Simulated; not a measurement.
Consider the substitution at a C–C bond: `C[CH](O)[SnH3]` + `[OH][Sn][Br]` → `C[O][Sn][Br]` + `O[CH2][SnH3]`.

Gas-phase electronic energies from the program, PBE0-D4/def2-TZVP geometries. CCSD(T)/CBS adds triple-zeta CCSD(T) − MP2 to the extrapolated MP2 energy (def2 sets, frozen cores). DFT in def2-TZVPP. B3LYP here is the variant with VWN-RPA as its local correlation; programs differ in this. Elements past krypton have def2 core potentials. For Br, Sn outer-core shells are correlated without core-valence functions, which leaves a few kJ/mol of doubt a bond. Scalar relativity is left out up to krypton. Each species was taken in one conformer, which may not be the lowest.

| level | ΔE (kJ/mol) | difference from CCSD(T)/CBS |
| --- | --- | --- |
| PBE-D4 | 48.2 | -9.3 |
| r2SCAN-D4 | 52.1 | -5.4 |
| PBE0-D4 | 52.3 | -5.2 |
| B3LYP-D4 | 45.7 | -11.8 |
| PBE | 47.6 | -9.9 |
| r2SCAN | 51.9 | -5.6 |
| PBE0 | 51.8 | -5.7 |
| B3LYP | 44.8 | -12.7 |
| HF/def2-TZVPP | 46.5 | -11.0 |
| SCS-MP2/def2-TZVPP | 55.9 | -1.6 |
| CCSD/def2-TZVPP | 55.9 | -1.6 |
| HF/def2-QZVPP | 47.0 | -10.5 |
| SCS-MP2/def2-QZVPP | 57.1 | -0.4 |
| HF/CBS(def2) | 47.1 | -10.4 |
| MP2/CBS(def2) | 62.5 | 5.0 |
| CCSD/CBS(def2) | 57.5 | 0.0 |
| CCSD(T)/CBS | 57.5 | 0 |

Largest T1 diagnostic among the species: 0.015.

From PBE to PBE0 (25 % exact exchange), in def2-TZVPP and without D4, ΔE moves by +4.2 kJ/mol. In def2-TZVPP, CCSD(T) changes the Hartree–Fock value by +9.4 kJ/mol (the triples alone add +0.0 kJ/mol) and MP2 changes it by +14.4 kJ/mol.

CCSD(T)/CBS has its own doubt, a few kJ/mol and more with outer-core shells, so smaller differences from it don't rank the levels.

Wall-clock times of runs on species here (4 to 12 atoms): PBE-D4/def2-TZVPP single point (4 runs), 0.9 to 2.3 s each; B3LYP-D4/def2-TZVPP single point (4 runs), 1.6 to 3.9 s each; PBE0-D4/def2-TZVP relaxation (4 runs), 13 to 31 s each; PBE0-D4/def2-TZVP vibrational analysis (3 runs), 42 s to 1.7 min each. They ran on 2 to 4 threads of various AMD EPYC, Arm Neoverse and Intel Xeon processors (where recorded). Some hosts were shared, and the program was a development build.
